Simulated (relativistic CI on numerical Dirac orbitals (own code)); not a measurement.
What each ingredient does to the levels of Pa XC

Base calculation: Dirac-Coulomb-Breit CI, KLI orbitals optimised for each configuration, a model potential for QED, unscaled Slater integrals.

Configuration list: 1s², 1s2s, 1s2p, 1s3s, 1s3p, 1s3d, 1s4s, 1s4p, 1s4d, 1s4f, 1s5s, 1s5p, 1s5d, 1s5f, 1s5g, 1s6s, 1s6p, 1s6d, 2s². Levels of other configurations are missing.

Variants: (1) one mean potential for all configurations. Shifts of the energy above 1s² ¹S0, in eV, for the lowest level and the first level of each name with at least 55 % of one term (blank where a level changes its place among those of its configuration and J or its character, or is not in the variant):

| Level | Base | Δ(1) |
| --- | --- | --- |
| 1s² ¹S0 | 0 | 0 |
| 1s2s ³S1 | 93636 | -3 |
| 1s2p ³P°1 | 93781 | -3 |
| 1s2s ¹S0 | 93885 | -1 |
| 1s2p ³P°0 | 93886 | -3 |
| 1s2p ³P°2 | 97927 | -3 |
| 1s2p ¹P°1 | 97991 | -3 |
| 1s3s ³S1 | 112301 | -3 |
| 1s3p ³P°1 | 112338 | -3 |
| 1s3p ³P°0 | 112365 | -3 |
| 1s3s ¹S0 | 112367 | -2 |
| 1s3p ³P°2 | 113575 | -3 |
| 1s3d ³D2 | 113583 | -3 |
| 1s3d ³D1 | 113591 | -3 |

At this charge energies of transitions that change n are usually good to better than 1 %, and those within a shell (Δn = 0) to a few per cent.

Ionisation energy from the two ground configurations alone: base 126298 eV. The NIST ASD value (theoretical) is 126305 eV.

LS names give the leading component of a level, which can be under half, so a name can repeat, a term be missing and a line seem to break the LS rules.

Time and hardware: of two timed runs behind this, the shorter needed 2.1 s of wall time and the longer 2.2 s, on one thread (processor not recorded).
